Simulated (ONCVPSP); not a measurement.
**LDA (Perdew-Zunger) ONCV dataset for francium, scalar-relativistic all-electron reference.**

ONCVPSP 4.0.1 was run on this input:

```
# ATOM AND REFERENCE CONFIGURATION
# atsym  z   nc   nv     iexc    psfile
  Fr 87.00   13    4        3      upf
#
#   n    l    f
    1    0    2.00
    2    0    2.00
    2    1    6.00
    3    0    2.00
    3    1    6.00
    3    2   10.00
    4    0    2.00
    4    1    6.00
    4    2   10.00
    4    3   14.00
    5    0    2.00
    5    1    6.00
    5    2   10.00
    6    0    2.00
    6    1    6.00
    7    0    0.50
    7    1    0.50
#
# PSEUDOPOTENTIAL AND OPTIMIZATION
# lmax
    2
#
#   l,   rc,      ep,       ncon, nbas, qcut
    0    2.95    0.00    4    8    3.30
    1    4.00    0.00    4    8    3.90
    2    2.95    0.03    3    6    3.80
#
# LOCAL POTENTIAL
# lloc, lpopt,  rc(5),   dvloc0
    2    5    2.95    0.00
#
# VANDERBILT-KLEINMAN-BYLANDER PROJECTORs
# l, nproj, debl
    0    2    1.20
    1    2    1.30
    2    0    3.40
#
# MODEL CORE CHARGE
# icmod, fcfact, rcfact
    1    0.25    0.00
#
# LOG DERIVATIVE ANALYSIS
# epsh1, epsh2, depsh
   -3.00    5.00    0.02
#
# OUTPUT GRID
# rlmax, drl
    6.00    0.01
#
# TEST CONFIGURATIONS
# ncnf
    4
# nvcnf
#   n    l    f
    4
    6    0    2.00
    6    1    6.00
    7    0    1.00
    7    1    0.00
#
    4
    6    0    2.00
    6    1    6.00
    7    0    0.00
    7    1    0.00
#
    4
    6    0    2.00
    6    1    6.00
    7    0    0.50
    7    1    0.00
#
    4
    6    0    2.00
    6    1    6.00
    7    0    0.00
    7    1    1.00
#
```

Command:

```bash
oncvpsp.x < Fr.dat > Fr.out
```

The program printed (shortened: citation, most of the input echo, consistency checks and plot data are left out):

```
ONCVPSP  (Optimized Norm-Conservinng Vanderbilt PSeudopotential)
scalar-relativistic version 4.0.1

#   n    l    f        energy (Ha)
    1    0    2.00    -3.7243213E+03
    2    0    2.00    -6.8138719E+02
    2    1    6.00    -5.7595403E+02
    3    0    2.00    -1.6808633E+02
    3    1    6.00    -1.3838977E+02
    3    2   10.00    -1.1042024E+02
    4    0    2.00    -4.0656870E+01
    4    1    6.00    -3.0939425E+01
    4    2   10.00    -2.0430210E+01
    4    3   14.00    -9.0137342E+00
    5    0    2.00    -8.1841267E+00
    5    1    6.00    -5.3043440E+00
    5    2   10.00    -2.1487862E+00
    6    0    2.00    -1.0828641E+00
    6    1    6.00    -4.8094974E-01
    7    0    0.50    -1.0118111E-01
    7    1    0.50    -3.7756441E-02

Reference configufation results
  iterations    25
  all-electron total energy (Ha)   -2.42460747D+04

Begin loop to  construct optimized pseudo wave functions
and semi-local pseudopoentials for all angular momenta

Calculating optimized projector #   1

 for l=   0

    Fraction of norm inside rc  0.965497
    Optimizing pswf for qcut=   3.30 a_B^-1,  ecut=   5.45 Ha
    Residual kinetic energy error=  6.38D-05 Ha

    Energy error per electron        Cutoff
         Ha          eV             Ha
         0.01000     0.27211        1.52
         0.00100     0.02721        3.54
         0.00010     0.00272        5.43
         0.00001     0.00027       18.28

Calculating optimized projector #   2

 for l=   0

    Fraction of norm inside rc  0.071537
    Optimizing pswf for qcut=   3.30 a_B^-1,  ecut=   5.45 Ha
    Residual kinetic energy error=  7.92D-05 Ha

    Energy error per electron        Cutoff
         Ha          eV             Ha
         0.01000     0.27211        1.25
         0.00100     0.02721        3.38
         0.00010     0.00272        5.40
         0.00001     0.00027       15.33

Calculating optimized projector #   1

 for l=   1

    Fraction of norm inside rc  0.968034
    Optimizing pswf for qcut=   3.90 a_B^-1,  ecut=   7.62 Ha
    Residual kinetic energy error=  1.53D-09 Ha

    Energy error per electron        Cutoff
         Ha          eV             Ha
         0.01000     0.27211        2.48
         0.00100     0.02721        3.49
         0.00010     0.00272        4.44
         0.00001     0.00027        5.16

Calculating optimized projector #   2

 for l=   1

    Fraction of norm inside rc  0.043743
    Optimizing pswf for qcut=   3.90 a_B^-1,  ecut=   7.62 Ha
    Residual kinetic energy error=  1.15D-08 Ha

    Energy error per electron        Cutoff
         Ha          eV             Ha
         0.01000     0.27211        1.28
         0.00100     0.02721        2.33
         0.00010     0.00272        3.24
         0.00001     0.00027        3.92

WARNING wellstate: moderately localized bound state found for n= 6 l=  2
WARNING scattering state with energy  0.05000000
WARNING will be used for the first projector

   Wellstate for l =  2  n =  6
     eigenvalue =   0.0500
     asymptotic potential =   0.5500
     half-point radius =  5.5394

Calculating optimized projector #   1

 for l=   2

    Fraction of norm inside rc  0.393272
    Optimizing pswf for qcut=   3.80 a_B^-1,  ecut=   7.21 Ha
    Residual kinetic energy error=  2.42D-06 Ha

    Energy error per electron        Cutoff
         Ha          eV             Ha
         0.01000     0.27211        1.97
         0.00100     0.02721        2.86
         0.00010     0.00272        3.88
         0.00001     0.00027        6.12

Construct Vanderbilt / Kleinmman-Bylander projectors

B matrix Hermiticity error, ll=   0
   1   2    5.7184E-05

  Orthonormal projector coefficients  8.0322E-01 -4.3863E-01

B matrix Hermiticity error, ll=   1
   1   2    1.1722E-05

  Orthonormal projector coefficients -2.9096E-01  1.5974E-01

Model core correction analysis
  based on d2Exc/dn_idn_j

d2excae - all-electron derivatives

   -1.985616D-02   -1.596908D-02   -1.459580D-03   -5.475819D-04
   -1.596933D-02   -1.765467D-02   -3.139607D-03   -6.069766D-04
   -1.459454D-03   -3.139171D-03   -3.859367D-03   -4.936733D-04
   -5.475686D-04   -6.069760D-04   -4.939329D-04   -8.386926D-05

d2excps - pseudofunction derivatives with no core correction

   -3.652998D-02   -2.270566D-02   -2.767741D-03   -8.784749D-04
   -2.270708D-02   -2.151546D-02   -3.584111D-03   -7.869323D-04
   -2.768239D-03   -3.583754D-03   -3.975315D-03   -5.170196D-04
   -8.786035D-04   -7.869792D-04   -5.172800D-04   -9.253173D-05

rms 2nd derivative error    4.923278E-03

Polynomial model core charge

d2excps - pseudofunction derivatives with core correction

   -1.904115D-02   -1.535627D-02   -1.520425D-03   -5.257842D-04
   -1.535627D-02   -1.728523D-02   -3.142081D-03   -6.003479D-04
   -1.520329D-03   -3.141672D-03   -3.873065D-03   -4.945202D-04
   -5.257816D-04   -6.003568D-04   -4.947799D-04   -8.381933D-05

rms 2nd derivative error    3.123239E-04

Pseudoatom total energy  -19.971683

Diagnostic tests using Vanderbilt-Kleinman-Bylander pseudopotentials
  1 or more projectors used as specified by nproj input data

   l    rcore       rmatch      e in        delta e   norm test  slope test

   0   2.9676341   3.0577379  -1.0828641  -0.0000000   1.0001137   1.0001083
   0   2.9676341   3.0577379  -0.1011811   0.0000000   1.0000078   1.0000133

   1   4.0022977   4.1238161  -0.4809497   0.0000001   1.0000640   1.0000626
   1   4.0022977   4.1238161  -0.0377564   0.0000001   1.0000068   1.0000057

   2   2.9676341   3.0577379   0.0500000   0.0000036   1.0000029   1.0000029

 Testing for bound ghosts
   n   l    E NL Schr. Eq   E Basis Diag.   E Cutoff

   1   0       -1.082864       -1.082863     30.08
   2   0       -0.101181       -0.087069     30.08

   2   1       -0.480950       -0.480950     19.04
   3   1       -0.037756       -0.024806     19.04

 Testing for highly-localized positive-energy ghosts
       l    <radius>/rc     E Basis Diag.   E Cutoff

Test configuration 0

   n   l     f        eae           eps        diff
   1   0  2.0000-3724.32130794
   2   0  2.0000 -681.38718653
   2   1  6.0000 -575.95402639
   3   0  2.0000 -168.08632585
   3   1  6.0000 -138.38977432
   3   2 10.0000 -110.42024275
   4   0  2.0000  -40.65687026
   4   1  6.0000  -30.93942498
   4   2 10.0000  -20.43021022
   4   3 14.0000   -9.01373416
   5   0  2.0000   -8.18412675
   5   1  6.0000   -5.30434402
   5   2 10.0000   -2.14878615
   6   0  2.0000   -1.08286411   -1.08286414   -2.59D-08
   6   1  6.0000   -0.48094974   -0.48094966    8.45D-08
   7   0  0.5000   -0.10118111   -0.10118108    3.29D-08
   7   1  0.5000   -0.03775644   -0.03775632    1.17D-07

    Total energies and differences
      AE_ref= -2.42460747D+04  AE_tst= -2.42460747D+04  dif=  0.00D+00
      PS_ref= -1.99716833D+01  PS_tst= -1.99716833D+01  dif= -1.07D-14
      PSP excitation error=  1.07D-14

Test configuration 1

   n   l     f        eae           eps        diff
   1   0  2.0000-3724.29280791
   2   0  2.0000 -681.35866943
   2   1  6.0000 -575.92552189
   3   0  2.0000 -168.05777658
   3   1  6.0000 -138.36122709
   3   2 10.0000 -110.39169517
   4   0  2.0000  -40.62831696
   4   1  6.0000  -30.91087407
   4   2 10.0000  -20.40166094
   4   3 14.0000   -8.98518474
   5   0  2.0000   -8.15561734
   5   1  6.0000   -5.27585684
   5   2 10.0000   -2.12034186
   6   0  2.0000   -1.05453471   -1.05440892    1.26D-04
   6   1  6.0000   -0.45352822   -0.45359053   -6.23D-05
   7   0  1.0000   -0.08585920   -0.08584942    9.78D-06

    Total energies and differences
      AE_ref= -2.42460747D+04  AE_tst= -2.42461059D+04  dif= -3.12D-02
      PS_ref= -1.99716833D+01  PS_tst= -2.00028402D+01  dif= -3.12D-02
      PSP excitation error= -8.93D-06

Test configuration 2

   n   l     f        eae           eps        diff
   1   0  2.0000-3724.49074712
   2   0  2.0000 -681.55657537
   2   1  6.0000 -576.12340655
   3   0  2.0000 -168.25571046
   3   1  6.0000 -138.55915650
   3   2 10.0000 -110.58962634
   4   0  2.0000  -40.82622178
   4   1  6.0000  -31.10876881
   4   2 10.0000  -20.59954746
   4   3 14.0000   -9.18306759
   5   0  2.0000   -8.35331579
   5   1  6.0000   -5.47347231
   5   2 10.0000   -2.31778238
   6   0  2.0000   -1.25123313   -1.25148598   -2.53D-04
   6   1  6.0000   -0.64718934   -0.64716246    2.69D-05

    Total energies and differences
      AE_ref= -2.42460747D+04  AE_tst= -2.42459518D+04  dif=  1.23D-01
      PS_ref= -1.99716833D+01  PS_tst= -1.98487269D+01  dif=  1.23D-01
      PSP excitation error= -1.93D-05

Test configuration 3

   n   l     f        eae           eps        diff
   1   0  2.0000-3724.38613234
   2   0  2.0000 -681.45198205
   2   1  6.0000 -576.01882636
   3   0  2.0000 -168.15110049
   3   1  6.0000 -138.45454931
   3   2 10.0000 -110.48501799
   4   0  2.0000  -40.72163063
   4   1  6.0000  -31.00418402
   4   2 10.0000  -20.49496786
   4   3 14.0000   -9.07849033
   5   0  2.0000   -8.24885473
   5   1  6.0000   -5.36906317
   5   2 10.0000   -2.21348205
   6   0  2.0000   -1.14740247   -1.14741123   -8.77D-06
   6   1  6.0000   -0.54526361   -0.54528380   -2.02D-05
   7   0  0.5000   -0.15414696   -0.15414353    3.43D-06

    Total energies and differences
      AE_ref= -2.42460747D+04  AE_tst= -2.42460461D+04  dif=  2.86D-02
      PS_ref= -1.99716833D+01  PS_tst= -1.99430328D+01  dif=  2.87D-02
      PSP excitation error= -7.28D-06

Test configuration 4

   n   l     f        eae           eps        diff
   1   0  2.0000-3724.34803993
   2   0  2.0000 -681.41393741
   2   1  6.0000 -575.98076308
   3   0  2.0000 -168.11311298
   3   1  6.0000 -138.41655912
   3   2 10.0000 -110.44702797
   4   0  2.0000  -40.68366188
   4   1  6.0000  -30.96621391
   4   2 10.0000  -20.45699730
   4   3 14.0000   -9.04052139
   5   0  2.0000   -8.21086879
   5   1  6.0000   -5.33106114
   5   2 10.0000   -2.17545500
   6   0  2.0000   -1.10938343   -1.10954154   -1.58D-04
   6   1  6.0000   -0.50643474   -0.50638038    5.44D-05
   7   1  1.0000   -0.04778987   -0.04778964    2.34D-07

    Total energies and differences
      AE_ref= -2.42460747D+04  AE_tst= -2.42460423D+04  dif=  3.25D-02
      PS_ref= -1.99716833D+01  PS_tst= -1.99392286D+01  dif=  3.25D-02
      PSP excitation error= -2.85D-06
```

The run took about 3.6 s on one core of a shared server CPU.
